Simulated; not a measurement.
WN(NMe2)3 (C₆H₁₈N₄W). The state is a triplet with charge 0. Geometry PBE-D4/def2-SVP, that of the neutral singlet.

Cartesian coordinates in Å:
```
W 0.2891 0.4830 0.3521
N 1.0289 1.7069 1.2512
N 1.7307 -0.8467 0.0517
C 1.4512 -2.0550 -0.7069
C 3.1093 -0.7854 0.5089
H 2.0952 -2.1301 -1.6160
H 0.3953 -2.0876 -1.0520
H 1.6263 -2.9752 -0.0989
H 3.2814 0.1461 1.0777
H 3.3561 -1.6538 1.1663
H 3.8219 -0.8140 -0.3505
N -0.3333 1.3862 -1.3015
C -1.0338 0.6219 -2.3207
C -0.1794 2.7850 -1.6658
H -2.0595 1.0229 -2.5056
H -1.1489 -0.4438 -2.0276
H -0.4906 0.6370 -3.2962
H 0.3550 3.3307 -0.8675
H 0.3957 2.8941 -2.6169
H -1.1713 3.2724 -1.8269
N -1.1775 -0.1691 1.5188
C -1.5334 0.2980 2.8487
C -2.0421 -1.2433 1.0583
H -2.5817 0.6820 2.8758
H -0.8533 1.1101 3.1625
H -1.4691 -0.5282 3.5973
H -1.7577 -1.5923 0.0419
H -1.9943 -2.1309 1.7343
H -3.1103 -0.9212 1.0073
```

In the def2 sets W takes a core potential; there is no spin–orbit coupling. Single mean-field runs in def2-TZVP are fitted with def2-universal-jkfit. At PBE0-D4/def2-TZVP a singlet of charge 0 lies 3.93 eV below the triplet at the same geometry.

(1) Estimate the α-spin orbital energies around the gap (eV) with PBE-D4/def2-TZVP, r2SCAN-D4/def2-TZVP, PBE0-D4/def2-TZVP.

Results:

(1) 
```csv
orbital,PBE-D4/def2-TZVP,r2SCAN-D4/def2-TZVP,PBE0-D4/def2-TZVP
HOMO−5,-6.33,-6.56,-7.59
HOMO−4,-5.60,-5.85,-6.93
HOMO−3,-5.60,-5.72,-6.71
HOMO−2,-5.52,-5.68,-6.69
HOMO−1,-5.43,-5.66,-6.65
HOMO,-0.94,-1.07,-1.98
LUMO,-0.78,-0.54,0.15
LUMO+1,-0.60,-0.19,0.26
LUMO+2,0.47,0.90,1.29
LUMO+3,0.58,0.94,1.49
LUMO+4,0.59,1.05,1.51
LUMO+5,0.85,1.41,1.83
β HOMO,-5.26,-5.29,-6.04
β LUMO,-4.63,-4.52,-4.08
```

Wall times with 29 atoms in the input: PBE-D4/def2-TZVP single point, 6.5 s; PBE0-D4/def2-TZVP single point, 9 s; r2SCAN-D4/def2-TZVP single point, 9.5 s. They ran on one NVIDIA H100 GPU, with 2 threads of AMD EPYC 7R13. Launch command: `dft run in.yaml --threads 2 --pin off --events-out ev --progress --plain --max-ram 20480MiB --backend cuda --devices 0, --max-vram 18GiB`. The times give a sense of scale, and aren't a controlled comparison. The hosts and some GPUs were shared, and the program was a development build.
